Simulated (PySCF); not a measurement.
C3H9FOSi, SMILES CCOC[SiH2]F. Atoms are numbered in the order given.

```xyz
15

C      3.0919    -0.5486    -0.1437
C      1.8290     0.1274    -0.6155
O      1.0360     0.4350     0.5026
C     -0.2289     0.9807     0.1851
Si    -1.4592    -0.4497     0.2456
F     -2.9202     0.0377    -0.2926
H      3.6377     0.1032     0.5541
H      3.7493    -0.7781    -0.9950
H      2.8563    -1.4874     0.3788
H      2.0684     1.0567    -1.1729
H      1.2781    -0.5298    -1.3188
H     -0.4798     1.7406     0.9444
H     -0.2250     1.5030    -0.7906
H     -0.9936    -1.5637    -0.6275
H     -1.6208    -0.9249     1.6467
```
Charge 0, spin multiplicity 1.

Coordinates come from a PBE0-D3(BJ)/def2-SVP optimisation. This is a generated structure with no PubChem entry under its InChIKey; it may be hypothetical. Other conformers were not sampled.

Level of theory: PBE0/def2-TZVP (PySCF).

ESP charges are fitted to the potential on shells at 1.4 to 2.0 van der Waals radii. Atomic charges (e):

```
atom  meta-Löwdin  ESP fit    IAO      Löwdin
----  -----------  -------  -----  ----------
C1          -0.34    -0.55  -0.43       -0.32
C2           0.02     0.38  -0.04  (withheld)
O3          -0.39    -0.37  -0.40        0.17
C4          -0.26    -0.11  -0.37       -0.46
Si5          0.93     0.47   1.09        0.22
F6          -0.51    -0.28  -0.55  (withheld)
H7           0.12     0.15   0.15        0.13
H8           0.12     0.13   0.15        0.13
H9           0.12     0.15   0.15        0.13
H10          0.09     0.00   0.12  (withheld)
H11          0.09    -0.02   0.11  (withheld)
H12          0.13     0.12   0.16  (withheld)
H13          0.11     0.06   0.14  (withheld)
H14         -0.11    -0.07  -0.15  (withheld)
H15         -0.11    -0.08  -0.14  (withheld)
```

Q: What belongs in the gaps? (Estimate from the structure and the level; the computed values follow.)

A: 
- C2, Löwdin: -0.38
- F6, Löwdin: -0.03
- H10, Löwdin: 0.12
- H11, Löwdin: 0.12
- H12, Löwdin: 0.13
- H13, Löwdin: 0.13
- H14, Löwdin: -0.04
- H15, Löwdin: -0.04

Computed Mayer and Wiberg (Löwdin basis) orders of the bonds:
```tsv
bond	Mayer	Wiberg
C1–C2	1.04	1.34
C2–O3	0.98	1.47
O3–C4	0.94	1.47
C4–Si5	1.00	1.14
Si5–F6	1.06	1.68
C1–H7	0.97	0.90
C1–H8	0.96	0.90
C1–H9	0.97	0.90
C2–H10	0.95	0.87
C2–H11	0.95	0.87
C4–H12	0.94	0.88
C4–H13	0.93	0.87
Si5–H14	0.94	0.93
Si5–H15	0.95	0.94
```
